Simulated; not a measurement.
`Cl[SiH2]O[SiH](Cl)Cl` + `CC1=CS1` → `Cl[SiH2]C1=CS1` + `CO[SiH](Cl)Cl`  (formal exchange of groups at the Si–O bond)

Computed with an electronic-structure code on PBE0-D4/def2-TZVP structures; ΔE is electronic, products minus reactants. CBS: MP2 limit from def2 TZ/QZ plus the TZ coupled-cluster correction, frozen cores. DFT in def2-TZVPP. B3LYP here is the variant with VWN-RPA as its local correlation; programs differ in this. Each species was taken in one conformer, which may not be the lowest.

```csv
level,ΔE (kcal/mol),difference from CCSD(T)/CBS
r2SCAN-D4,38.3,-0.4
PBE0-D4,37.9,-0.8
ωB97M-V,38.7,0.0
B2PLYP,38.3,-0.4
PBE,35.6,-3.1
PBE0,37.7,-1.0
B3LYP,37.6,-1.1
HF/def2-TZVPP,40.8,2.1
SCS-MP2/def2-TZVPP,38.7,0.0
CCSD/def2-TZVPP,38.8,0.1
CCSD(T)/def2-TZVPP,38.1,-0.6
HF/def2-QZVPP,41.3,2.6
SCS-MP2/def2-QZVPP,39.2,0.5
HF/CBS(def2),41.3,2.6
MP2/CBS(def2),40.0,1.3
CCSD/CBS(def2),39.5,0.8
CCSD(T)/CBS,38.7,0
```

Largest T1 diagnostic among the species: 0.012.

From PBE to PBE0 (25 % exact exchange), in def2-TZVPP and without D4, ΔE moves by +2.1 kcal/mol. In def2-TZVPP, CCSD(T) changes the Hartree–Fock value by −2.7 kcal/mol (the triples alone add −0.8 kcal/mol) and MP2 changes it by −1.4 kcal/mol.

CCSD(T)/CBS has its own doubt, a few kJ/mol and more with outer-core shells, so smaller differences from it don't rank the levels.

Wall times of runs on species here (8 to 9 atoms): PBE0-D4/def2-TZVPP single point (4 runs), 2.1 to 5.5 s each on 2 to 4 threads, plus one NVIDIA H100 GPU for one of the runs; PBE0-D4/def2-TZVP vibrational analysis (3 runs), 80 s to 3.8 min each on 2 to 4 threads. They ran on various AMD EPYC and Arm Neoverse processors. The hosts and some GPUs were shared, so the times are rough. The program was a development build.
